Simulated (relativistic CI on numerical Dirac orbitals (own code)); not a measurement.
**One change at a time: U65+**

Base calculation: Dirac-Coulomb-Breit CI, orbitals from a KLI potential per configuration, model QED (radiative potential, 1s self-energy scaled to tabulated hydrogen-like ionisation energies), unscaled Slater integrals.

Configuration list (outside the closed core [Ne]): 3s2.3p6.3d9, 3s2.3p5.3d10, 3s.3p6.3d10, 3s2.3p6.3d8.4s, 3s2.3p6.3d8.4p, 3s2.3p4.3d10.4s, 3s2.3p6.3d8.4d, 3s2.3p5.3d9.4s, 3s2.3p4.3d10.4p, 3s2.3p6.3d8.4f, 3s2.3p4.3d10.4d, 3s2.3p5.3d9.4p, 3s.3p5.3d10.4s, 3s2.3p6.3d7.4s2, 3s2.3p5.3d9.4d, 3s.3p5.3d10.4p. Levels of other configurations are missing.

The lowest level and the first level of each name with at least 55 % of one term (blank where a level has no safe partner in the second run):

| Level | Base (eV) | Shift (eV) |
| --- | --- | --- |
| 3s2.3p6.3d9 2D_5/2 | 0.00 | 0.00 |
| 3s2.3p6.3d9 2D_3/2 | 189.69 | 0.00 |
| 3s2.3p5.3d10 2P°_3/2 | 706.28 | +0.35 |
| 3s2.3p5.3d10 2P°_1/2 | 1637.54 | +0.35 |
| 3s.3p6.3d10 2S_1/2 | 1983.36 | +0.53 |
| 3s2.3p6.3d8.4s 4F_9/2 | 2747.02 | +1.70 |
| 3s2.3p6.3d8.4s 2F_7/2 | 2751.27 | +1.70 |
| 3s2.3p6.3d8.4p 2P°_1/2 | 2930.64 | +1.78 |
| 3s2.3p6.3d8.4s 4F_7/2 | 2936.04 | +1.70 |
| 3s2.3p6.3d8.4s 4F_5/2 | 2937.28 | +1.70 |
| 3s2.3p6.3d8.4s 2G_9/2 | 2954.95 | +1.70 |
| 3s2.3p6.3d8.4s 2G_7/2 | 2956.10 | +1.70 |
| 3s2.3p6.3d8.4s 2P_1/2 | 2959.42 | +1.70 |
| 3s2.3p6.3d8.4p 2H°_9/2 | 3096.53 | +1.78 |

At this charge energies of transitions that change n are usually good to better than 1 %, and those within a shell (Δn = 0) to a few per cent.

(1) One thing was changed in a second run, which moved the levels as shown. Which?
A. Breit term removed
B. P86 correlation estimate
C. configuration mixing switched off
D. QED terms removed

## Answers

(1) B. P86 correlation estimate. A correlation estimate moves all levels of a configuration together before mixing; mixed levels move by a weighted share.

LS names give the leading component of a level, which can be under half, so a name can repeat, a term be missing and a line seem to break the LS rules.

Of two timed runs behind this, the shorter needed 0.81 s of wall time and the longer 0.84 s, on one thread (processor not recorded).
